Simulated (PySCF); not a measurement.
Members of one series of related molecules.

All values: CAM-B3LYP/def2-SVPD (PySCF) at GFN2-xTB geometries, gas phase, one conformer each. Core orbitals are frozen in the response; Δα² is half the sum of the squared differences of the principal polarisabilities.

Question: Rank by mean static polarisability, highest first.
A. `O=C1C[C@@H](F)[C@H]1OCF`
B. `FCO[C@@H]1C=C[C@H]1F`
C. `FCO[C@@H]1[SiH2]C[C@H]1F`

Answer: C (11.50 Å³), A (9.64 Å³), B (9.19 Å³).

All values together:

```tsv
SMILES	change	formula	μ (D)	HOMO (eV)	LUMO (eV)	α (Å³)	Δα (Å³)	electrons	α per electron (Å³)
FCO[C@@H]1CC[C@H]1F	parent	C5H8F2O	2.13	-9.67	1.39	9.38	2.14	64	0.147
FCO[C@@H]1[SiH2]C[C@H]1F	C replaced by Si	C4H8F2OSi	2.33	-9.68	0.74	11.50	2.65	72	0.160
O=C1C[C@@H](F)[C@H]1OCF	CH2 replaced by C=O	C5H6F2O2	2.19	-9.03	-0.44	9.64	2.59	70	0.138
FCO[C@@H]1C=C[C@H]1F	C-C bond made double	C5H6F2O	1.97	-9.71	0.50	9.19	2.76	62	0.148
```

Conformers: `[F:1][CH2:2][O:3][C@@H:4]1[CH2:5][CH2:6][C@H:7]1[F:8]` with F1–C2–O3–C4 72°, C2–O3–C4–C5 -178°, O3–C4–C5–C6 -133°, C4–C5–C6–C7 14°, C5–C6–C7–F8 -132°, O3–C4–C7–C6 131°; `[F:1][CH2:2][O:3][C@@H:4]1[SiH2:5][CH2:6][C@H:7]1[F:8]` with F1–C2–O3–C4 -83°, C2–O3–C4–Si5 169°, O3–C4–Si5–C6 -130°, C4–Si5–C6–C7 11°, Si5–C6–C7–F8 -133°, O3–C4–C7–C6 131°; `[O:1]=[C:2]1[CH2:3][C@@H:4]([F:5])[C@H:6]1[O:7][CH2:8][F:9]` with C4–C6–O7–C8 178°, C6–O7–C8–F9 68°, O1–C2–C3–C4 169°, C2–C3–C4–F5 -107°, C3–C4–C6–O7 -129°, O1–C2–C6–C4 -169°; `[F:1][CH2:2][O:3][C@@H:4]1[CH:5]=[CH:6][C@H:7]1[F:8]` with F1–C2–O3–C4 70°, C2–O3–C4–C5 -177°.

Give the shifts from the parent, `FCO[C@@H]1CC[C@H]1F`.

```tsv
SMILES	change in μ (D)	change in HOMO (eV)	change in LUMO (eV)	change in mean α (Å³)
FCO[C@@H]1[SiH2]C[C@H]1F	+0.20	-0.01	-0.65	+2.12
O=C1C[C@@H](F)[C@H]1OCF	+0.06	+0.64	-1.83	+0.26
FCO[C@@H]1C=C[C@H]1F	-0.16	-0.04	-0.89	-0.19
```

Cost: 4 timed runs behind this (TDDFT CAM-B3LYP/def2-SVPD; inputs of 14 to 16 atoms) took 87 s to 2.6 min of wall time each, on one thread of Arm Neoverse N1 or Intel Xeon at 2.5 GHz. The hosts were shared with other jobs.
